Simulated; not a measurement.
**Scan of the N1–C2 bond length**

CH₂ClNSi (SMILES N#C[SiH2]Cl), closed shell, at its PBE0-D4/def2-TZVP minimum:

N1  (0.718, -2.182, 0.871)
C2  (0.412, -1.147, 0.468)
Si3  (-0.052, 0.521, -0.167)
Cl4  (-1.891, 0.388, -1.028)
H5  (0.952, 0.912, -1.174)
H6  (-0.097, 1.443, 0.983)
(Å)

The bond length N1–C2 (1.152 Å at the minimum) is set to the values below, the two halves moving rigidly along the bond. Each method's energies count from its own value at the PBE0-D4 minimum structure. Computed with an electronic-structure code (basis: def2-TZVPP); correlated methods freeze the cores.

CCSD(T) energies along the scan:
| bond length (Å) | CCSD(T) (eV) |
| --- | --- |
| 1.013 | 1.828 |
| 1.054 | 0.880 |
| 1.112 | 0.168 |
| 1.181 | 0.003 |
| 1.257 | 0.375 |
| 1.338 | 1.144 |
| 1.425 | 2.181 |
| 1.517 | 3.346 |
| 1.612 | 4.526 |
They count from the CCSD(T) energy at the PBE0-D4 minimum.

Minimum and curvature along this coordinate at CCSD(T): A fifth-order fit through the nearest points gives 1.165 Å, with a curvature of about 110 eV/Å².

**Question.** Treat the two halves as rigid bodies and work out the harmonic wavenumber of this stretch from that curvature (ν̃ = 521.5 √(k/μ) cm⁻¹ with k in eV/Å² and μ in u).

**Answer.** The halves weigh 14.01 and 77.57 u, so μ = 14.01 × 77.57/91.58 = 11.867 u and ν̃ = 521.5 √(110/11.867) ≈ 1600 cm⁻¹. A true normal mode mixes in other motions, so this is a guide only.

Largest difference from the CCSD(T) curve over the scan: PBE-D4 0.168; r2SCAN-D4 0.602; PBE0-D4 0.978; wB97M-V 1.174 eV. Each curve counts from its own value at the minimum.

T1 diagnostic: at most 0.027. The T1 diagnostic is large here, which may signal multireference character or strong orbital relaxation, so CCSD(T) is less sure. The restricted Hartree–Fock reference is unstable towards an unrestricted one here. The program raised a doubt about the electronic state.

For scale, one of the runs: CCSD(T)/def2-TZVPP, 174 basis functions, launched by `dft run in.yaml --threads 2 --pin off --events-out ev --progress --plain --max-ram 4352MiB`. The run took 85 s on 2 CPU threads of an Arm Neoverse V2 (shared host), with 1.5 GiB of host memory at its peak.
